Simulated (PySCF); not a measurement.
Gas-phase reaction: 2 Zn + 2 C3H7 (n-propyl) → 2 ZnCH3 + C4H8 (1-butene)

Energies from PySCF, thermal terms from the rigid-rotor harmonic-oscillator model, ideal gas at 1 bar. † marks an energy on the PBE0/def2-TZVP geometry and frequencies; other levels use their own. MP2 and CCSD(T) freeze the core. Open shells (unrestricted): C3H7 (n-propyl) (multiplicity 2), ZnCH3 (multiplicity 2); the rest are closed-shell singlets. Zn: all electrons, no relativistic terms. ZnCH3: computed as isolated molecules; such fragments, hydroxides, amides, oligomers or adducts are transient or little studied in the gas. MP2 isn't extrapolated to the basis-set limit. CCSD(T) isn't extrapolated to the basis-set limit.

| level | ΔH°(298 K), kJ |
|---|---|
| CCSD(T)/def2-SVP† | (withheld) |
| M06-2X/def2-TZVP† | (withheld) |
| MP2/def2-SVP† | -64 |
| MP2/def2-TZVPP† | -77 |
| PBE0/def2-SVP† | (withheld) |
| PBE0/def2-TZVP | -33 |
| r2SCAN/def2-TZVP† | (withheld) |
| LDA/def2-TZVP† | -88 |
| ωB97X-V/def2-TZVP† | -43 |

Q: Fill in the missing entries.

A: 
- CCSD(T)/def2-SVP†, ΔH°(298 K), kJ: -18
- M06-2X/def2-TZVP†, ΔH°(298 K), kJ: -51
- PBE0/def2-SVP†, ΔH°(298 K), kJ: -40
- r2SCAN/def2-TZVP†, ΔH°(298 K), kJ: -46
